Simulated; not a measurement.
One geometry of C2H4BFO2 (`OC1COB1F`), several functionals.

```yaml
crystal:
  periodic: [false, false, false]
  atoms:
    - {symbol: O, position_ang: [-1.298037, -0.995460, 0.584158]}
    - {symbol: C, position_ang: [-0.443055, -0.288932, -0.273676]}
    - {symbol: C, position_ang: [1.039588, -0.144136, 0.131043]}
    - {symbol: O, position_ang: [0.994868, 1.316158, 0.160473]}
    - {symbol: B, position_ang: [-0.342904, 1.284894, -0.086021]}
    - {symbol: F, position_ang: [-1.139095, 2.326540, -0.128559]}
    - {symbol: H, position_ang: [-1.221682, -1.934578, 0.398729]}
    - {symbol: H, position_ang: [-0.546179, -0.602080, -1.319623]}
    - {symbol: H, position_ang: [1.786991, -0.478993, -0.590672]}
    - {symbol: H, position_ang: [1.252703, -0.534612, 1.127147]}
basis:
  gaussian: {orbitals: def2-TZVPP}
hamiltonian: {xc: {name: wB97M-V}}
output: {forces: true, orbitals: {seedname: orbitals}}
```

```sh
$ dft run in.yaml --threads 4 --pin off --events-out ev --progress --plain --max-ram 10444MiB
```

Output, abridged:

```
Functional definition: wB97M-V
1223 factors; their error is unknown
289 factors; integrals over basis functions are off by at most 7.2e-6 eV
mean field evaluation 1: about -9623.8012 eV, gradient 5.7e1 eV
mean field evaluation 2: about -9624.4248 eV, gradient 5.8e1 eV
mean field evaluation 4: about -9629.3337 eV, gradient 2.7e0 eV
mean field evaluation 8: about -9629.3527 eV, gradient 4.5e-2 eV
mean field evaluation 16: about -9629.3433 eV, gradient 2.7e-4 eV
mean field -9629.34327080 eV, -353.8718381985 hartree, gradient 3.0e-5 eV, S^2 0.000000; 0 other end points of the search recorded, 0 dependent functions left out
reference -9629.34332021 eV, -353.8718400142 hartree; 23, 23 occupied and 219, 219 virtual orbitals, 1223 factors
Total energy: -9629.34332021 eV, -353.8718400142 hartree
Atom 0 at    -1.298037    -0.995460     0.584158 Å, force    -0.133199    -0.193329     0.153742 eV/Å
Atom 1 at    -0.443055    -0.288932    -0.273676 Å, force     0.092551     0.072640    -0.322861 eV/Å
Atom 2 at     1.039588    -0.144136     0.131043 Å, force     0.187645    -0.273553     0.048295 eV/Å
Atom 3 at     0.994868     1.316158     0.160473 Å, force     0.090026     0.169505     0.028437 eV/Å
Atom 4 at    -0.342904     1.284894    -0.086021 Å, force     0.031203    -0.087819     0.002046 eV/Å
Atom 5 at    -1.139095     2.326540    -0.128559 Å, force    -0.156509     0.177995    -0.010047 eV/Å
Atom 6 at    -1.221682    -1.934578     0.398729 Å, force    -0.015972     0.054163     0.026369 eV/Å
Atom 7 at    -0.546179    -0.602080    -1.319623 Å, force     0.007276     0.017602     0.098863 eV/Å
Atom 8 at     1.786991    -0.478993    -0.590672 Å, force    -0.075938     0.032525     0.067950 eV/Å
Atom 9 at     1.252703    -0.534612     1.127147 Å, force    -0.027083     0.030269    -0.092795 eV/Å
Dipole moment:     0.188026    -0.649928    -0.226113 e Å
```

Run time 5.5 s (4 threads of an Intel Xeon 6975P-C on a shared host); peak host memory 0.79 GiB.

With the line `hamiltonian: {xc: {name: B2PLYP}}` and no forces (abridged; 2.7 s):

```
Functional definition: B2PLYP
mean field evaluation 16: about -9615.5995 eV, gradient 2.0e-4 eV
mean field -9615.59948947 eV, -353.3667635506 hartree, gradient 4.0e-6 eV, S^2 0.000000
6 core orbitals not correlated: weight in the atoms' cores, before any rotation towards them, 1.000 or more for the frozen orbitals, at most 0.000 for the correlated occupied ones
second order -37.21477890 eV of doubles, -0.00000000 eV of singles
Total energy: -9625.64764139 eV, -353.7360263226 hartree
```
